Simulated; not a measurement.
Values are calculated unless marked as measured or tabulated.
Br2+, 33 electrons, occupied as [Ar] 3d10 4s1 4p3 4d1 (not the ground configuration).

Code: a radial shooting solver on a logarithmic mesh with Libxc functionals. Model: Dirac Kohn-Sham, PBEsol, spin-unpolarised, spherical densities, finite nucleus; open shells fill j = l - 1/2 first; Fermi nuclear charge, rms radius 4.1629 fm.

Energy parts (eV):
part                       energy
total                  -70815.700
kinetic                 72610.963
electron-nucleus      -170178.207
Hartree                 29187.655
exchange-correlation    -2436.112

Orbitals (lengths in bohr, moments of r in powers of bohr; r(90%) holds 90 % of the orbital's charge):
orbital  occ.  eigenvalue (eV)      <r>     <r^2>  r(90%)   <1/r>
1s1/2       2        -13333.30  0.04277  0.002463  0.0765   35.64
2s1/2       2        -1760.459   0.1894   0.04235   0.293   7.951
2p1/2       2        -1588.715   0.1628   0.03254   0.266   7.920
2p3/2       4        -1541.256   0.1667   0.03398   0.272   7.660
3s1/2       2        -266.8049   0.5514    0.3499   0.821   2.605
3p1/2       2        -207.0710   0.5567    0.3632   0.850   2.489
3p3/2       4        -200.2259   0.5671    0.3768   0.866   2.427
3d3/2       4         -96.4607   0.5850    0.4233   0.963   2.169
3d5/2       6         -95.3690   0.5890    0.4290   0.969   2.153
4s1/2       1         -45.0594    1.563     2.772    2.29  0.8532
4p1/2       2         -31.5078    1.785     3.642    2.65  0.7382
4p3/2       1         -30.8061    1.813     3.759    2.69  0.7246
4d3/2       1         -13.2152    2.722     8.640    4.18  0.4751
4d5/2       0         -13.1599    2.733     8.710    4.20  0.4731

The highest occupied level is 4d3/2 at -13.215 eV. The density falls to 0.001 e/bohr^3 at r = 3.94 bohr. The electron density at the nucleus is 4.426e+04 e/bohr^3. Summed over all electrons, <r^2> = 29.95 bohr^2, which gives a Langevin (diamagnetic) susceptibility term of -23.7 x 10^-6 cm^3/mol.

Cost: the calculation behind this took 0.12 s on one thread (processor not recorded).
